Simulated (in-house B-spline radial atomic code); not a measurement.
# Removing one electron from Cf⁶⁶⁺

Closed shell [Ar] 3d10 4s2 (4p1/2)2. Computed with an all-electron radial atomic-structure program (B-spline basis): Koopmans values of Dirac-Hartree-Fock plus a diagonal self-energy, in second order or with its direct term screened (direct RPA, with the hole-particle interaction, or full time-dependent Hartree-Fock), linearised in energy; no-pair Dirac-Coulomb Hamiltonian, finite nucleus. Shifts add to the Koopmans value (the ΔSCF shift is orbital relaxation alone); the final value takes TDHF screening with Breit and QED.

The shells are closed in jj coupling only; the real ground state mixes other jj configurations.

Command:
```bash
python run_mb.py task.json out
```
Settings (nuclear radius in fm, box in bohr, cutoff in hartree; a minus after a letter marks j = l - 1/2):
```
basis_form          2
Z                   98
core_configuration  [Ar] 3d10 4s2 4p-2
rms_radius          5.84348
mass_number         251
speed_of_light      137.036
box_radius          2.097
lmax                7
intervals           55
virtual_cutoff      38416.0
```

Time taken, with all properties: 16 s on 1 thread of Intel(R) Xeon(R) Platinum 8488C, with other jobs on the host.

Energies in eV:

```
subshell  Koopmans  ΔSCF shift  second order  direct RPA  hole-particle   TDHF  Breit + QED    final
   4p1/2   5108.80      -0.566             ?           ?              ?      ?            ?        ?
   4s1/2   5276.28      -0.517         1.140       1.229          1.084  1.102      -10.841  5266.54
```

(1) What does the self-energy do to 4p1/2?

## Answers

(1) It shifts the removal energy by 1.677 eV in second order, 1.605 with direct RPA, 1.628 with the hole-particle term and 1.659 with TDHF screening (quasi-particle weight 0.998); Breit and QED add -10.489 eV. The final value is 5099.97 eV, against 5100 ± 40 eV (NIST, tabulated theory).
